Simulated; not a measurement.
All-electron atom: neutral palladium in [Kr] 4d10. Method: scalar-relativistic Kohn-Sham, XLYP, spin-polarised, spherical densities, finite nucleus; Fermi nuclear charge, rms radius 4.5318 fm; computed with a radial shooting solver on a logarithmic mesh with Libxc functionals.

Normalised radial functions P(r) = r R(r), r in bohr:

| r | 4s | 4d |
|---|---|---|
| 0.001435 | 0.0606 | 0.0000 |
| 0.002158 | 0.0858 | 0.0000 |
| 0.003271 | 0.1202 | 0.0000 |
| 0.004919 | 0.1623 | 0.0001 |
| 0.007397 | 0.2093 | 0.0003 |
| 0.01112 | 0.2500 | 0.0010 |
| 0.01673 | 0.2601 | 0.0030 |
| 0.02516 | 0.2008 | 0.0089 |
| 0.03813 | 0.0287 | 0.0252 |
| 0.05734 | -0.2330 | 0.0645 |
| 0.08624 | -0.4281 | 0.1460 |
| 0.1297 | -0.2709 | 0.2763 |
| 0.195 | 0.3003 | 0.3993 |
| 0.2956 | 0.6628 | 0.3566 |
| 0.4446 | 0.0405 | 0.0067 |
| 0.6685 | -0.9844 | -0.5193 |
| 1.005 | -1.1087 | -0.8284 |
| 1.512 | -0.4921 | -0.7341 |
| 2.292 | -0.0880 | -0.4550 |
| 3.446 | -0.0055 | -0.2179 |
| 5.183 | -0.0001 | -0.0772 |

4s: eigenvalue -85.397 eV, 3 radial nodes at r = 0.0401, 0.161, 0.451 bohr, <r> = 0.946 bohr, 90 % of the charge inside 1.38 bohr. 4d: eigenvalue -4.064 eV, 1 radial node at r = 0.447 bohr, <r> = 1.60 bohr, 90 % of the charge inside 2.69 bohr.

Time and hardware: the run behind this took 0.33 s of wall time on one thread (processor not recorded).
